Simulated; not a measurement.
Problem. The mean radii <r> (bohr) of the occupied orbitals of an atom or ion are listed with their occupations. All-electron calculation, scalar-relativistic Kohn-Sham, r2SCAN, spin-polarised, spherical densities, finite nucleus; meta-GGA in the generalised Kohn-Sham scheme; Fermi nuclear charge, rms radius of each element as measured or else 0.836 A^(1/3) + 0.57 fm. Program: a radial shooting solver on a logarithmic mesh with Libxc functionals.

| orbital | occ. | <r> |
|---|---|---|
| 1s up | 1 | 0.01554 |
| 1s down | 1 | 0.01554 |
| 2s up | 1 | 0.06538 |
| 2s down | 1 | 0.06538 |
| 2p up | 3 | 0.05968 |
| 2p down | 3 | 0.05968 |
| 3s up | 1 | 0.1686 |
| 3s down | 1 | 0.1686 |
| 3p up | 3 | 0.1710 |
| 3p down | 3 | 0.1710 |
| 3d up | 5 | 0.1552 |
| 3d down | 5 | 0.1552 |
| 4s up | 1 | 0.3700 |
| 4s down | 1 | 0.3700 |
| 4p up | 3 | 0.3950 |
| 4p down | 3 | 0.3950 |
| 4d up | 5 | 0.4141 |
| 4d down | 5 | 0.4141 |
| 5s up | 1 | 0.8118 |
| 4f up | 7 | 0.4291 |
| 4f down | 7 | 0.4291 |
| 5s down | 1 | 0.8122 |
| 5p up | 3 | 0.9221 |
| 5p down | 3 | 0.9222 |
| 5d up | 5 | 1.178 |
| 5d down | 5 | 1.170 |
| 6s up | 1 | 2.083 |
| 6s down | 1 | 2.056 |
| 6p up | 3 | 2.774 |
| 6p down | 1 | 2.849 |

Name the element and its charge. Open shells, if any, are filled with parallel spins first.

Solution. Z = 84, polonium, charge 0: Po in [Hg] 6p4. The 1s radius gives Z: for a bare nucleus <r> = (2 gamma + 1)/(2Z) with gamma = sqrt(1 - (Z/c)^2), 0.01536 bohr for Z = 84, and screening makes it slightly larger (0.01554 here). The occupations add up to 84, and the charge is Z minus that.

Run time: the run behind this took 0.27 s of wall time on one thread (processor not recorded).
